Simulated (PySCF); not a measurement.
**Where the electron goes**

Compound: (Me)3Hf-S-SiH3, C3H12HfSSi (singlet state).
Z-matrix (Å and degrees, PBE0-D3(BJ)/def2-SVP geometry), rows numbered from 1:
```
Hf
C   1  2.2057
C   1  2.2025  2  106.22
C   1  2.2070  2  108.56  3   113.75
S   1  2.4739  2  112.74  3  -119.35
Si  5  2.1290  1   89.34  2   -63.97
H   2  1.1052  1  112.33  3  -130.17
H   2  1.1068  1  109.21  3   -11.07
H   2  1.1050  1  112.86  3   108.13
H   3  1.1056  1  112.28  2    70.58
H   3  1.1057  1  111.66  2   -49.98
H   3  1.1063  1  110.95  2  -169.51
H   4  1.1052  1  112.80  2   142.03
H   4  1.1053  1  112.48  2    20.45
H   4  1.1071  1  109.24  2   -98.83
H   6  1.4909  5  112.26  1  -116.08
H   6  1.5096  5  106.81  1     1.66
H   6  1.4907  5  112.07  1   119.40
```

Computed, not measured: TDDFT CAM-B3LYP/def2-SVPD, vertical, gas phase, core orbitals frozen in the response, def2 core potentials past Kr (PySCF 2.14.0, density-fitted response routines). Spin–orbit coupling is left out.

Frontier orbitals with the atoms that hold most of them (Löwdin shares over 4%, at most four atoms; ? is withheld):

```csv
orbital,ε (eV),atoms
HOMO-3,-9.43,"S5 38%, Hf1 19%, C3 11%, C4 8%"
HOMO-2,-9.19,"Hf1 26%, S5 20%, C2 19%, C4 18%"
HOMO-1,-9.09,?
HOMO,-8.71,"S5 50%, Hf1 11%, Si6 9%, C2 9%"
LUMO,-0.03,?
LUMO+1,0.18,"Hf1 63%, S5 10%, C3 5%, C2 5%"
LUMO+2,0.44,"Hf1 49%, S5 11%, Si6 8%, C4 7%"
```

Which atoms hold the HOMO-1, and with what shares?

C3 (bonded to Hf and 3 H) 34%; Hf1 (bonded to 3 C and S) 28%; C4 (bonded to Hf and 3 H) 10%; C2 (bonded to Hf and 3 H) 9%. By element: carbon 53%, hafnium 28%.

Give the leading atoms of the LUMO.

Hf1 (bonded to 3 C and S) 60%; S5 (bonded to Hf and Si) 10%; Si6 (bonded to S and 3 H) 7%; C3 (bonded to Hf and 3 H) 6%.

How does S1 compare with the orbital gap of 8.68 eV?

S1 is at 4.93 eV (f = 0.0005), 3.75 eV below the gap, made of HOMO→LUMO (53%), HOMO-2→LUMO (32%). Without the coupling terms of the response equations the lowest excitation would equal the gap.

For S1 the Löwdin share of hafnium is 11% in HOMO and 60% in LUMO.

Next come S2 at 5.08 eV (f 0.0013), HOMO-1→LUMO (67%), HOMO-2→LUMO+1 (11%), HOMO→LUMO+1 (10%); S3 at 5.15 eV (f 0.0000), HOMO-1→LUMO+1 (89%); S4 at 5.24 eV (f 0.0001), HOMO→LUMO+1 (37%), HOMO-2→LUMO+1 (36%), HOMO-1→LUMO (22%); S5 at 5.37 eV (f 0.0000), HOMO-2→LUMO (46%), HOMO→LUMO (38%).

The run took 93 s (with the writing of density and orbital grids) on one thread of an Intel Xeon Platinum 8259CL at 2.50 GHz (shared host), and the process peaked at 1.4 GiB of memory.
